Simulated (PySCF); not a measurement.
Isomers of C6H16OP2, mass 166.068 u with the commonest isotopes. Theory: PBE0/pcSseg-1 in PySCF (dipole) on a GFN2-xTB geometry, gas phase. One conformer each, none proved a minimum here; rigid rotors.

**Question.** Order these by rotational constant C, smallest first.
A. `[CH3:1][P:2]([CH3:3])[P@@H:4](=[O:5])[C:6]([CH3:7])([CH3:8])[CH3:9]` with C1–P2–P4–O5 70°
B. `[CH3:1][CH:2]([CH3:3])[P@@:4]([CH3:5])(=[O:6])[P:7]([CH3:8])[CH3:9]` with C1–C2–P4–C5 55°, C2–P4–P7–C8 -174°
C. `[CH3:1][CH2:2][P@@H:3](=[O:4])[CH2:5][CH2:6][P:7]([CH3:8])[CH3:9]` with C1–C2–P3–O4 54°, C2–P3–C5–C6 45°, P3–C5–C6–P7 43°, C5–C6–P7–C8 172°

**Answer.** C (577.5 MHz), A (765.3 MHz), B (787.5 MHz).

**Question.** Order these by radius of gyration √(Σ m r²/M), largest first.
A. `[CH3:1][CH:2]([CH3:3])[P@@:4]([CH3:5])(=[O:6])[P:7]([CH3:8])[CH3:9]` with C1–C2–P4–C5 55°, C2–P4–P7–C8 -174°
B. `[CH3:1][CH2:2][P@@H:3](=[O:4])[CH2:5][CH2:6][P:7]([CH3:8])[CH3:9]` with C1–C2–P3–O4 54°, C2–P3–C5–C6 45°, P3–C5–C6–P7 43°, C5–C6–P7–C8 172°
C. `[CH3:1][P:2]([CH3:3])[P@@H:4](=[O:5])[C:6]([CH3:7])([CH3:8])[CH3:9]` with C1–P2–P4–O5 70°

**Answer.** B (2.402 Å), C (2.174 Å), A (2.149 Å).

**Question.** Order these by rotational constant B, largest first.
A. `[CH3:1][P:2]([CH3:3])[P@@H:4](=[O:5])[C:6]([CH3:7])([CH3:8])[CH3:9]` with C1–P2–P4–O5 70°
B. `[CH3:1][CH2:2][P@@H:3](=[O:4])[CH2:5][CH2:6][P:7]([CH3:8])[CH3:9]` with C1–C2–P3–O4 54°, C2–P3–C5–C6 45°, P3–C5–C6–P7 43°, C5–C6–P7–C8 172°
C. `[CH3:1][CH:2]([CH3:3])[P@@:4]([CH3:5])(=[O:6])[P:7]([CH3:8])[CH3:9]` with C1–C2–P4–C5 55°, C2–P4–P7–C8 -174°

**Answer.** C (858.4 MHz), A (796.1 MHz), B (655.3 MHz).

| SMILES | point group | Ia (u·Å²) | Ib (u·Å²) | Ic (u·Å²) | κ | μa (D) | μb (D) | μc (D) |
| --- | --- | --- | --- | --- | --- | --- | --- | --- |
| CC[P@@H](=O)CCP(C)C | C1 | 270.10 | 771.19 | 875.14 | -0.88 | 4.42 | 1.61 | 1.21 |
| CC(C)[P@@](C)(=O)P(C)C | C1 | 302.72 | 588.74 | 641.75 | -0.84 | 0.57 | 1.27 | 2.01 |
| CP(C)[P@@H](=O)C(C)(C)C | C1 | 275.22 | 634.81 | 660.36 | -0.94 | 0.26 | 2.19 | 0.87 |

Time and hardware: 3 timed runs behind this (PBE0/pcSseg-1 NMR shielding; inputs of 25 atoms) took 2.2 to 3.3 min of wall time each, on one thread (processor not recorded).
